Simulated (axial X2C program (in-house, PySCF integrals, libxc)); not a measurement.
# FlCl: from the spin-free to the two-component result in a model world with the speed of light multiplied by 1.5

Calculated with an axial X2C code built on PySCF integrals. Spin-free means the one-electron spin-free X2C Hamiltonian; two-component (2c) means X2C with spin–orbit coupling and atomic mean-field two-electron Coulomb and Gaunt terms, so the difference of the two also holds small scalar two-electron terms; the speed of light was multiplied by 1.5, so these are model numbers, not those of the real molecule. Basis: Fl dyall-v2z [12s13p11d6f], Cl dyall-v2z [6s6p1d] (cores contracted in-house); Gaussian nuclei, density fitting, unrestricted open shells. Masses: Fl 289 u (mass number), Cl 34.969 u.

Spin-free state: M_S = 1/2, Λ = 1 (beyond evenly filled blocks: π+α); fragments Fl + Cl.

```tsv
level	Re (Å)	ωe (cm⁻¹)	De (eV)	μ (D)
PBE0	2.618	288.7	3.601	-4.33
HF	2.645	281.3	2.311	-5.10
MP2	2.614	292.4	3.239	n/a
r2SCAN	2.625	287.1	3.604	-4.20
PBE50	2.600	296.3	3.449	-4.53
```

Correlated methods: 21 electrons correlated (number of frozen shells: Fl 6 s, 5 p, 3 d, 2 f; Cl 2 s, 1 p), 127 virtual spin orbitals or spinors in MP2.

Dipoles are positive if Cl is the positive end.

Within this multiplet, which Ω should lie lowest by the rule for regular and inverted multiplets?

The open π shell holds one electron, so the multiplet is regular: Ω = Λ − 1/2 = 1/2. The PBE0 2c search agrees.

Two-component determinant lowest at the distance of the search:

Ω = 1/2 (⟨Sz⟩ = -0.46, ⟨Lz⟩ = 0.96 at HF); fragments Fl + Cl.

| level | Re (Å) | ωe (cm⁻¹) | De (eV) | μ (D) |
| --- | --- | --- | --- | --- |
| PBE0 | 2.634 | 279.1 | 3.161 | -4.53 |
| HF | 2.662 | 270.7 | 2.162 | -5.34 |
| MP2 | 2.627 | 284.6 | 2.886 | n/a |
| r2SCAN | 2.639 | 279.2 | 3.524 | -4.41 |
| PBE50 | 2.616 | 286.3 | 3.037 | -4.75 |

From the two tables, how do the constants change at the MP2 level (2c against spin-free)?

At the MP2 level Re increases by 0.013 Å and ωe falls by 7.8 cm⁻¹; De changes by -0.353 eV.

One determinant describes the state; a PBE0 search over occupations chose it and may have missed a lower one. De is counted from the lowest determinant-based energies of the atoms at the same level, without counterpoise correction. Density functionals use the spin component along the axis (collinear). The 2c atoms are single determinants rather than J levels; their spin–orbit lowering is only partly caught, and De is too large by that part. This holds for PBE0, r2SCAN, PBE50. The functionals have no current-density term, which raises determinants with orbital currents, atoms included.

Timing: 10 timed runs behind this (inputs of 2 atoms) took 3.6 to 8.9 s of wall time each (median 6 s), on one thread of Intel Xeon at 2.3 GHz. The hosts were shared with other jobs, which can slow a run.
